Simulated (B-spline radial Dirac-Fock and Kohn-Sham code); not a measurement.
Am⁶³⁺: scattering cross sections and density moments

System: americium as Am⁶³⁺, [Ar] 3d10 4s2 4p2.

Level of theory: relativistic Hartree-Fock (Dirac-Fock) wave functions, averaged over the configuration; a radial finite-basis atomic code.

```
Sum of ⟨r⟩                          : 3.962 bohr
Sum of ⟨r²⟩                         : 0.7557 bohr²
Sum of ⟨1/r⟩                        : 688.80 per bohr
Langevin diamagnetic susceptibility : -0.598 × 10⁻⁶ cm³/mol
Lamb shielding (α²/3)Σ⟨1/r⟩         : 12230 ppm
```

Coherent scattering is the Thomson cross section weighted by f₀², without anomalous dispersion; incoherent scattering is Klein-Nishina weighted by S. The Lamb formula is the non-relativistic shielding expression. Electron correlation is left out. A dash stands where the photon energy is too low for the approximation behind that column; near and below the binding energies the other columns are rough too.

| hν (keV) | coherent (b) | incoherent (b) | incoherent per electron (b) |
| --- | --- | --- | --- |
| 1 | 680.4 | – | – |
| 2 | 678.1 | – | – |
| 5 | 662.5 | – | – |
| 8.0478 | 634.8 | – | – |
| 10 | 612.1 | – | – |
| 20 | 471.9 | 3.005 | 0.0939 |
| 30 | 347.0 | 4.694 | 0.147 |
| 100 | 73.30 | 9.750 | 0.305 |

Values without a named source are computed, but for edge energies of neutral atoms, which are taken from tables.
